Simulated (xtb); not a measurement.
xtb input (GFN2-xTB):

```bash
xtb mol.xyz --gfn 2 --ohess tight --chrg -1 --uhf 0
```
mol.xyz:
```
7

F      1.84865262     0.73030032     0.11724153
C      1.04645476    -0.30467094    -0.59472076
C     -0.28016444    -0.15595810    -0.10138064
F     -0.57586488    -0.19265493     1.32309969
F     -1.06525748    -1.17407337    -0.51498552
F     -0.94032471     0.99693502    -0.43661738
H      1.46001372    -1.25388539    -0.23128278
```

Output:

```
           -------------------------------------------------
          |                Calculation Setup                |
           -------------------------------------------------

           -------------------------------------------------
          |                 G F N 2 - x T B                 |
           -------------------------------------------------

        Reference                      10.1021/acs.jctc.8b01176
      * Hamiltonian:
        H0-scaling (s, p, d)           1.850000    2.230000    2.230000
        zeta-weighting                 0.500000
      * Dispersion:
        s8                             2.700000
        a1                             0.520000
        a2                             5.000000
        s9                             5.000000
      * Repulsion:
        kExp                           1.500000    1.000000
        rExp                           1.000000
      * Coulomb:
        alpha                          2.000000
        third order                    shell-resolved
        anisotropic                    true
        a3                             3.000000
        a5                             4.000000
        cn-shift                       1.200000
        cn-exp                         4.000000
        max-rad                        5.000000

          ...................................................
          :                      SETUP                      :
          :.................................................:
          :  # basis functions                  25          :
          :  # atomic orbitals                  25          :
          :  # shells                           13          :
          :  # electrons                        38          :
          :  max. iterations                   250          :
          :  Hamiltonian                  GFN2-xTB          :
          :  restarted?                      false          :
          :  GBSA solvation                  false          :
          :  PC potential                    false          :
          :  electronic temp.          300.0000000     K    :
          :  accuracy                    1.0000000          :
          :  -> integral cutoff          0.2500000E+02      :
          :  -> integral neglect         0.1000000E-07      :
          :  -> SCF convergence          0.1000000E-05 Eh   :
          :  -> wf. convergence          0.1000000E-03 e    :
          :  Broyden damping             0.4000000          :
          :  net charge                         -1          :
          :  unpaired electrons                  0          :
          ...................................................

 iter      E             dE          RMSdq      gap      omega  full diag
   1    -23.8845345 -0.238845E+02  0.594E+00    7.39       0.0  T
   2    -23.9652713 -0.807368E-01  0.327E+00    6.63       1.0  T
   3    -23.9699119 -0.464062E-02  0.174E+00    6.77       1.0  T
   4    -23.9710045 -0.109263E-02  0.239E-01    6.56       1.0  T
   5    -23.9710574 -0.528992E-04  0.652E-02    6.63       1.0  T
   6    -23.9710737 -0.162433E-04  0.285E-02    6.61       1.3  T
[...]
   center of mass at/Å    :       -0.0460609      -0.0011909      -0.0041882
  moments of inertia/u·Å² :        0.1008837E+03   0.1960277E+03   0.2045539E+03
rotational constants/cm⁻¹ :        0.1670997E+00   0.8599618E-01   0.8241170E-01

 * 4 selected distances

     #   Z          #   Z                                           value/Å
     2   6 C        3   6 C                                       1.3793808 (max)
     3   6 C        5   9 F                                       1.3528636
     3   6 C        6   9 F                                       1.3420834
     2   6 C        7   1 H                                       1.0833003 (min)

 * 3 distinct bonds (by element types)

   Z      Z             #   av. dist./Å        max./Å        min./Å
   1 H    6 C           1     1.0833003     1.0833003     1.0833003
   6 C    6 C           1     1.3793808     1.3793808     1.3793808
   6 C    9 F           2     1.3474735     1.3528636     1.3420834

           -------------------------------------------------
          |               Frequency Printout                |
           -------------------------------------------------
 projected vibrational frequencies (cm⁻¹)
eigval :       -0.00    -0.00    -0.00    -0.00     0.00     0.00
eigval :      141.15   184.99   273.57   309.08   352.62   441.21
eigval :      524.51   614.75   702.33   887.04  1015.99  1062.88
Molecule has no symmetry elements
It seems to be the C1 point group
eigval :     1228.47  1500.39  3033.74
 reduced masses (amu)
   1: 17.77   2: 17.42   3: 17.42   4: 17.39   5: 17.60   6: 18.27   7: 17.29   8: 18.24
   9: 17.58  10: 17.94  11: 14.33  12: 17.26  13: 16.42  14: 13.58  15:  7.24  16: 13.60
  17: 13.57  18: 12.86  19:  3.81  20: 11.69  21:  1.80
 IR intensities (km·mol⁻¹)
   1:  6.65   2:  0.98   3:  8.89   4:  9.58   5:  5.47   6:  0.04   7: 11.47   8: 24.87
   9: 76.70  10:104.15  11:113.47  12:  8.56  13: 63.17  14:369.22  15:101.71  16:119.88
  17:168.10  18:229.18  19: 83.71  20:251.64  21: 88.79
 Raman intensities (Ä⁴*amu⁻¹)
   1:  0.00   2:  0.00   3:  0.00   4:  0.00   5:  0.00   6:  0.00   7:  0.00   8:  0.00
   9:  0.00  10:  0.00  11:  0.00  12:  0.00  13:  0.00  14:  0.00  15:  0.00  16:  0.00
  17:  0.00  18:  0.00  19:  0.00  20:  0.00  21:  0.00
 output can be read by thermo (or use thermo option).
 writing <g98.out> molden fake output.
 recommended (thermochemical) frequency scaling factor: 1.0
           -------------------------------------------------
          |             Thermodynamic Functions             |
           -------------------------------------------------

c1  symmetry found (for desy threshold:  0.10E+00) used in thermo

          ...................................................
          :                      SETUP                      :
          :.................................................:
          :  # frequencies                          15      :
          :  # imaginary freq.                       0      :
          :  linear?                             false      :
          :  only rotor calc.                    false      :
          :  symmetry                               c1      :
          :  rotational number                       1      :
          :  scaling factor                  1.0000000      :
          :  rotor cutoff                   50.0000000 cm⁻¹ :
          :  imag. cutoff                  -20.0000000 cm⁻¹ :
          :.................................................:

    mode    ω/cm⁻¹     T·S(HO)/kcal·mol⁻¹    T·S(FR)/kcal·mol⁻¹   T·S(vib)
   ------------------------------------------------------------------------
       1    141.15    -0.83132 ( 98.45%)    -0.74891 (  1.55%)    -0.83005
       2    184.99    -0.67901 ( 99.47%)    -0.66882 (  0.53%)    -0.67896
       3    273.57    -0.46916 ( 99.89%)    -0.55297 (  0.11%)    -0.46925
   ------------------------------------------------------------------------

   temp. (K)  partition function   enthalpy   heat capacity  entropy
                                   cal/mol     cal/K/mol   cal/K/mol   J/K/mol
 298.15  VIB   10.2                 2100.215     14.556     11.664
         ROT  0.154E+06              888.752      2.981     26.714
         INT  0.157E+07             2988.967     17.536     38.378
         TR   0.982E+27             1481.254      4.968     39.730
         TOT                        4470.2213    22.5046    78.1081   326.8041

       T/K    H(0)-H(T)+PV         H(T)/Eh          T*S/Eh         G(T)/Eh
   ------------------------------------------------------------------------
    298.15    0.712375E-02    0.350831E-01    0.371117E-01   -0.202860E-02
   ------------------------------------------------------------------------

         :::::::::::::::::::::::::::::::::::::::::::::::::::::
         ::                  THERMODYNAMIC                  ::
         :::::::::::::::::::::::::::::::::::::::::::::::::::::
         :: total free energy         -23.911072761458 Eh   ::
         ::.................................................::
         :: total energy              -23.909044163655 Eh   ::
         :: zero point energy           0.027959311953 Eh   ::
         :: G(RRHO) w/o ZPVE           -0.029987909757 Eh   ::
         :: G(RRHO) contrib.           -0.002028597803 Eh   ::
         :::::::::::::::::::::::::::::::::::::::::::::::::::::

optimized geometry written to: xtbopt.xyz

           -------------------------------------------------
          | TOTAL ENERGY              -23.909044163655 Eh   |
Note: The following floating-point exceptions are signalling: IEEE_DENORMAL
normal termination of xtb
          | TOTAL ENTHALPY            -23.873961100629 Eh   |
          | TOTAL FREE ENERGY         -23.911072761458 Eh   |
          | GRADIENT NORM               0.000189704168 Eh/α |
          | HOMO-LUMO GAP               4.761850862006 eV   |
           -------------------------------------------------

------------------------------------------------------------------------
------------------------------------------------------------------------
 total:
 SCF:
 ANC optimizer:
 analytical hessian:
```

The input is the CF₃CHF⁻ anion. During the GFN2-xTB optimisation one C–F bond of the CF₃ group (atoms 3 and 4) stretched far beyond a normal bond length, towards loss of fluoride; the final energies and the frequencies belong to this distorted structure. The list of selected distances leaves out that bond and the C–F bond of the CHF group. The structure need not be the lowest isomer of its formula. Whether it binds its extra electron was not tested at this geometry.
